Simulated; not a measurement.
Polarisability of the neon ion Ne+, [He] 2s2 2p5, at imaginary frequency. All-electron calculation, non-relativistic Kohn-Sham, LDA (Slater exchange, Perdew-Wang correlation), spin-polarised, spherical densities, point nucleus; open shells are filled with parallel spins first. Program: a radial shooting solver on a logarithmic mesh with Libxc functionals. Response by self-consistent Sternheimer equations with the Hartree and adiabatic LDA kernel.

w (hartree),alpha1(iw) (bohr^3)
0.00266,1.408
0.0143,1.408
0.0360,1.407
0.0697,1.405
0.118,1.398
0.186,1.384
0.280,1.355
0.413,1.299
0.605,1.201
0.892,1.043
1.35,0.8197
2.12,0.5538
3.59,0.2975
6.94,0.1115
17.5,0.02217

Static values: alpha1 = 1.408 bohr^3 (0.2087 angstrom^3; uncoupled 1.662). C6 = 2.478, triple-dipole C9 = 2.481 atomic units. One-pole (London) frequency 4 C6 / (3 alpha1^2) = 1.665 hartree, against 1.153 for minus the highest occupied eigenvalue. The dipole shielding factor is 0.900, as the force sum rule N/Z = 0.900 demands.

The calculation behind this needed 0.23 s of wall time on one thread (processor not recorded).
